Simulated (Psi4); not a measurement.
The aim was a calculation of C$_{6}$H$_{15}$B, singlet, geometry from GFN2-xTB with SCAN/STO-3G (Psi4 1.11).

Here is a job for Psi4.
```
memory 2 GB

molecule {
0 1
B     0.10960004    0.05448047    0.16764879
C     1.34971883    0.26734358   -0.78850144
C     1.18205715   -0.08974423   -2.26639284
H     2.21475437   -0.27534128   -0.39456294
H     1.63294292    1.32418425   -0.71934327
H     0.37911736    0.48917675   -2.71572930
H     0.94540644   -1.14552137   -2.37871485
H     2.09680779    0.11268753   -2.82145337
C    -1.35504184   -0.20569525   -0.37895485
Cc    -2.04302334    1.13915030   -0.67099684
H    -1.97186892   -0.74109051    0.34641724
H    -1.36331242   -0.79190263   -1.29943239
H    -1.49029615    1.69835735   -1.42222400
H    -2.09496543    1.74476586    0.23111726
H    -3.05562121    0.98065894   -1.03690360
C     0.34127770    0.14063981    1.73608776
C     0.49544493   -1.27220069    2.32357944
H    -0.50215915    0.61716517    2.24140370
H     1.23533184    0.71115598    1.99775170
H     1.35292307   -1.77609706    1.88305125
H    -0.39001887   -1.87000190    2.12028003
H     0.64035737   -1.22756071    3.40117103
}

set basis sto-3g

energy('scan')
print_variables()
```

What the program printed (banner, timings and long lists left out):

```
Traceback (most recent call last):
  File "psi4", line 375, in <module>
  File "<string>", line 15, in <module>
  File "site-packages/psi4/driver/molutil.py", line 285, in geometry
  File "site-packages/qcelemental/molparse/from_string.py", line 277, in from_string
  File "site-packages/qcelemental/molparse/from_arrays.py", line 97, in from_input_arrays
  File "site-packages/qcelemental/molparse/from_arrays.py", line 356, in from_arrays
  File "site-packages/qcelemental/molparse/from_arrays.py", line 678, in validate_and_fill_nuclei
  File "site-packages/qcelemental/molparse/nucleus.py", line 301, in reconcile_nucleus
  File "site-packages/qcelemental/molparse/nucleus.py", line 167, in offer_element_symbol
  File "site-packages/qcelemental/periodic_table.py", line 185, in to_Z
  File "site-packages/qcelemental/periodic_table.py", line 93, in _resolve_atom_to_key
  File "site-packages/qcelemental/periodic_table.py", line 84, in resolve_eliso

qcelemental.exceptions.NotAnElementError: Cc

Printing out the relevant lines from the Psithon --> Python processed input file:
    from psi4.driver.wrapper_database import database, db, DB_RGT, DB_RXN
    from psi4.driver.wrapper_autofrag import auto_fragments
    psi4_io = core.IOManager.shared_object()
    core.set_memory_bytes(2000000000)

--> geometry("""
    0 1
    B     0.10960004    0.05448047    0.16764879
    C     1.34971883    0.26734358   -0.78850144
    C     1.18205715   -0.08974423   -2.26639284
    H     2.21475437   -0.27534128   -0.39456294

!--------------------------------!
!                                !
!  Cc                            !
!                                !
!--------------------------------!
```

What went wrong, and how is it mended?

The element symbol of atom 10 was typed as Cc. The program stops before any SCF cycle: `qcelemental.exceptions.NotAnElementError: Cc`. Mend: type C.
```diff
-Cc    -2.04302334    1.13915030   -0.67099684
+  C    -2.04302334    1.13915030   -0.67099684
```
The mended run converges to -259.29953 Eh.
